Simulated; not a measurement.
The cobalt ion Co+, configuration [Ar] 3d8.

Calculated with a radial shooting solver on a logarithmic mesh with Libxc functionals: Dirac Kohn-Sham, BLYP, spin-unpolarised, spherical densities, point nucleus; open shells fill j = l - 1/2 first.

Energy parts (eV):
part                      energy
total                 -37913.019
kinetic                38484.000
electron-nucleus      -90805.525
Hartree                16034.407
exchange-correlation   -1625.900

Orbitals (lengths in bohr, moments of r in powers of bohr; <r^-3> diverges for s and p1/2):
orbital,occ.,eigenvalue (eV),<r^-3>
1s1/2,2,-7597.197,-
2s1/2,2,-901.4275,-
2p1/2,2,-782.6294,-
2p3/2,4,-767.7835,535.7
3s1/2,2,-105.4575,-
3p1/2,2,-70.1735,-
3p3/2,4,-68.3430,66.48
3d3/2,4,-12.3876,5.505
3d5/2,4,-12.2108,5.380
4s1/2,0,-11.3561,-
4p1/2,0,-6.5966,-
4p3/2,0,-6.5213,2.765

The highest occupied level is 3d5/2 at -12.211 eV. The density falls to 0.001 e/bohr^3 at r = 3.45 bohr. Summed over all electrons, <r^2> = 21.15 bohr^2, which gives a Langevin (diamagnetic) susceptibility term of -16.8 x 10^-6 cm^3/mol. For comparison, the ionisation energy in NIST's Atomic Spectra Database is 17.084 eV (measured). In exact Kohn-Sham theory the highest level is minus the ionisation energy, but local and semilocal functionals leave it too shallow, through self-interaction and a potential that decays too fast; potentials with the right tail come closer.

Beside tabulated values, note that spin-unpolarised runs miss the spin-polarisation part of the exchange energy of open shells.

The calculation behind this took 0.16 s of wall time on one thread (processor not recorded).
